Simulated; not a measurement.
`F[SiH2]OC[SeH]` + `CC#C[SiH2]Cl` → `F[SiH2]C#C[SiH2]Cl` + `COC[SeH]`  (redistribution)

Isolated molecules relaxed with PBE0-D4/def2-TZVP; ΔE leaves out vibrations. CBS: MP2 limit from def2 TZ/QZ plus the TZ coupled-cluster correction, frozen cores. DFT in def2-TZVPP. B3LYP here is the variant with VWN-RPA as its local correlation; programs differ in this. For Se outer-core shells are correlated without core-valence functions, which leaves a few kJ/mol of doubt a bond. Scalar relativity is left out up to krypton. One conformer a species, not always the lowest.

`F[SiH2]OC[SeH]`:

```xyz
10

F    -2.169   -0.647    0.543
Si   -1.314    0.696    0.424
O    -0.152    0.508   -0.711
C     0.745   -0.547   -0.856
Se    1.628   -1.144    0.792
H    -0.771    0.992    1.764
H    -2.181    1.771   -0.094
H     1.516   -0.248   -1.563
H     0.244   -1.445   -1.226
H     2.453    0.063    0.928
```

`CC#C[SiH2]Cl`:

Cartesian coordinates in Å:
```
C 1.057 0.601 -1.896
C 0.344 0.216 -0.699
C -0.250 -0.105 0.305
Si -1.140 -0.582 1.800
Cl 0.184 -0.882 3.342
H 1.131 -0.240 -2.590
H 2.070 0.929 -1.650
H 0.547 1.421 -2.405
H -2.071 0.492 2.211
H -1.871 -1.850 1.582
```

`F[SiH2]C#C[SiH2]Cl`:

```xyz
10

F    -1.076   -3.142    0.451
Si    0.322   -2.413    0.216
C     0.031   -0.621    0.062
C    -0.130    0.578   -0.045
Si   -0.397    2.373   -0.202
Cl    1.406    3.290   -0.515
H     0.913   -2.927   -1.038
H     1.188   -2.674    1.385
H    -1.272    2.640   -1.362
H    -0.983    2.895    1.050
```

`COC[SeH]`:

```xyz
10

C     0.257   -1.132   -0.664
O    -0.823   -0.234   -0.670
C    -0.569    0.956   -0.022
Se   -0.427    0.847    1.951
H     0.489   -1.462    0.355
H    -0.038   -1.993   -1.262
H     1.154   -0.676   -1.106
H     0.350    1.437   -0.373
H    -1.419    1.613   -0.197
H     1.026    0.644    1.988
```

```csv
level,ΔE (kJ/mol),difference from CCSD(T)/CBS
PBE-D4,133.3,-5.0
r2SCAN-D4,140.2,1.9
PBE0-D4,139.4,1.1
B3LYP-D4,139.3,1.0
ωB97X-V,139.0,0.7
ωB97M-V,141.1,2.8
B2PLYP,138.0,-0.3
PBE,131.8,-6.5
r2SCAN,140.0,1.7
PBE0,138.1,-0.2
B3LYP,136.8,-1.5
HF/def2-TZVPP,143.2,4.9
MP2/def2-TZVPP,141.2,2.9
SCS-MP2/def2-TZVPP,137.3,-1.0
CCSD/def2-TZVPP,137.6,-0.7
CCSD(T)/def2-TZVPP,135.1,-3.2
HF/def2-QZVPP,144.1,5.8
MP2/def2-QZVPP,143.3,5.0
SCS-MP2/def2-QZVPP,139.4,1.1
HF/CBS(def2),144.2,5.9
MP2/CBS(def2),144.4,6.1
CCSD/CBS(def2),140.8,2.5
CCSD(T)/CBS,138.3,0
```

Largest T1 diagnostic among the species: 0.012.

From PBE to PBE0 (25 % exact exchange), in def2-TZVPP and without D4, ΔE moves by +6.4 kJ/mol.

CCSD(T)/CBS has its own doubt, a few kJ/mol and more with outer-core shells, so smaller differences from it don't rank the levels.

Wall times of runs on species here (10 atoms): PBE-D4/def2-TZVPP single point (4 runs), 1.8 to 3.7 s each; r2SCAN-D4/def2-TZVPP single point (4 runs), 3.5 to 7 s each; wB97X-V/def2-TZVPP single point (4 runs), 5.5 to 11 s each; wB97M-V/def2-TZVPP single point (4 runs), 8.5 to 16 s each; PBE0-D4/def2-TZVP relaxation (4 runs), 16 to 52 s each; PBE0-D4/def2-TZVP vibrational analysis (2 runs), 2.2 to 4 min each. They ran on 4 threads of various Arm Neoverse and Intel Xeon processors. The hosts were shared, so the times are rough. The program was a development build.
